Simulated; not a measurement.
The same redistribution along the group O, S, Se.

Computed with an electronic-structure code on PBE0-D4/def2-TZVP structures; ΔE is electronic, products minus reactants. CBS: MP2 limit from def2 TZ/QZ plus the TZ coupled-cluster correction, frozen cores. This one scheme is used for every species. Functionals use def2-TZVPP. B3LYP here is the variant with VWN-RPA as its local correlation; programs differ in this. For Se outer-core shells are correlated without core-valence functions, which leaves a few kJ/mol of doubt a bond. Scalar relativity is left out up to krypton. One conformer a species, not always the lowest.

| reaction | CCSD/CBS(def2) (kJ/mol) | MP2/CBS(def2) (kJ/mol) | B3LYP-D4 (kJ/mol) |
| --- | --- | --- | --- |
| `[OH][Al]([F])[Cl]` + `F[C@H]1B[C@@H]1Cl` → `[OH][Al]([Cl])[Cl]` + `F[C@H]1B[C@@H]1F` | 58 | 67 | 52 |
| `[F][Al]([SH])[Cl]` + `F[C@H]1B[C@@H]1Cl` → `[SH][Al]([Cl])[Cl]` + `F[C@H]1B[C@@H]1F` | 58 | 66 | 52 |
| `[F][Al]([Cl])[SeH]` + `F[C@H]1B[C@@H]1Cl` → `[Cl][Al]([Cl])[SeH]` + `F[C@H]1B[C@@H]1F` | 57 | 65 | 52 |

**Question.** Give the CCSD(T)/CBS values in the same order. (Best estimate.)

**Answer.** The calculation gave: 59, 59, 58 kJ/mol.

Largest T1 diagnostic: 0.012, for `F[C@H]1B[C@@H]1F`.

Wall-clock times of runs on species here (5 to 8 atoms): PBE0-D4/def2-TZVPP single point (8 runs), 1.6 to 4.7 s each; PBE0-D4/def2-TZVP vibrational analysis (8 runs), 32 s to 2.1 min each. They ran on 2 to 4 threads of various AMD EPYC, Arm Neoverse and Intel Xeon processors (where recorded). Some hosts were shared with other jobs. The program was a development build.
